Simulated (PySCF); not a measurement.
A PySCF script (with the pyscf-properties extension) for the NMR shieldings of SMILES O=CC(=C)[SiH2]OC(C)=S, C5H8O2SSi, on a GFN2-xTB geometry:

```python
import basis_set_exchange as bse
import numpy as np
from pyscf import gto, dft
from pyscf.prop import nmr

atoms = """
C     1.129349    0.381929    1.821507
C     1.638168   -0.098370    0.687384
C     3.059536   -0.412465    0.571057
O     3.540009   -0.847123   -0.446520
Si    0.748357   -0.468944   -0.941951
O    -0.762879    0.228605   -0.934939
C    -1.847616   -0.148901   -0.300947
C    -3.049374    0.699612   -0.555175
S    -1.876483   -1.439944    0.690534
H     0.081811    0.612521    1.924545
H     1.744418    0.554605    2.693293
H     3.679300   -0.228253    1.468741
H     1.275134    0.320569   -2.042800
H     0.648701   -1.905577   -1.152722
H    -3.197503    0.814560   -1.628170
H    -2.888287    1.693966   -0.137435
H    -3.929641    0.255242   -0.101285
"""
names = dict.fromkeys(["C", "O", "Si", "S", "H"], "pcSseg-1")
basis = {el: gto.basis.parse(bse.get_basis(n, elements=[el], fmt="nwchem")) for el, n in names.items()}
mol = gto.M(atom=atoms, basis=basis, charge=0, verbose=0)
mf = dft.RKS(mol, xc="PBE0")
mf.grids.level = 2
mf.grids.alignment = dft.numint.BLKSIZE   # the property module wants whole blocks of grid points
mf.conv_tol = 1e-9
mf.kernel()

calc = nmr.RKS(mf)   # GIAO
C = mf.mo_coeff
Co = C[:, mf.mo_occ > 0]
resp = mf.gen_response(singlet=True, hermi=2)
def vind(x):   # induced exchange potential for any number of trial vectors
    d = np.einsum("pi,xij,qj->xpq", C, 2 * x.reshape(-1, C.shape[1], Co.shape[1]), Co, optimize=True)
    return np.einsum("xpq,pi,qj->xij", resp(d - d.transpose(0, 2, 1)), C, Co, optimize=True).ravel()
mo1, _ = nmr.rhf.solve_mo1(calc, with_cphf=vind)
sigma = calc.kernel(mo1)
for i, s in enumerate(sigma):   # ppm
    print("%2d %-2s %9.2f" % (i, mol.atom_pure_symbol(i), np.trace(s) / 3))
```

Task: What does it print?

Result: 
```
 0 C      28.89
 1 C      34.83
 2 C     -16.53
 3 O    -341.35
 4 Si    384.74
 5 O      66.40
 6 C     -49.06
 7 C     149.04
 8 S      17.22
 9 H      24.47
10 H      24.70
11 H      22.00
12 H      26.64
13 H      25.92
14 H      28.95
15 H      28.87
16 H      28.62
```

These numbers come from an equivalent density-fitted implementation of the same equations, which agrees with the script to about 0.01 ppm for H and up to a few tenths of a ppm for heavy atoms, so last digits may differ.

Task: Turn these shieldings into chemical shifts. References, each an isolated molecule treated in the same way: TMS for 13C (σref 186.93) and 29Si (σref 349.16) and 1H (σref 31.72); 17O (σref 336.08) vs H2O; 33S (σref 503.73) against CS2.

Result: Averaging equivalent atoms: C 6: 236.0; C 2: 203.5; C 0: 158.0; C 1: 152.1; C 7: 37.9; O 3: 677.4; O 5: 269.7; Si 4: -35.6; S 8: 487; H 11: 9.72; H 9: 7.25; H 10: 7.02; H 12/13: 5.44; H 14/15/16: 2.90 ppm. Unscaled 17O shifts of doubly bonded oxygen tend to come out too high, by tens of ppm or more. Experimental scales use liquid or dissolved standards, which lie at an offset from isolated H2O (liquid H2O: subtract about 36 ppm).

Size and cost of the density-fitted run: 207 basis functions, 49 s wall time on 1 thread of an Arm Neoverse V1, shared host; peak memory 0.97 GiB.
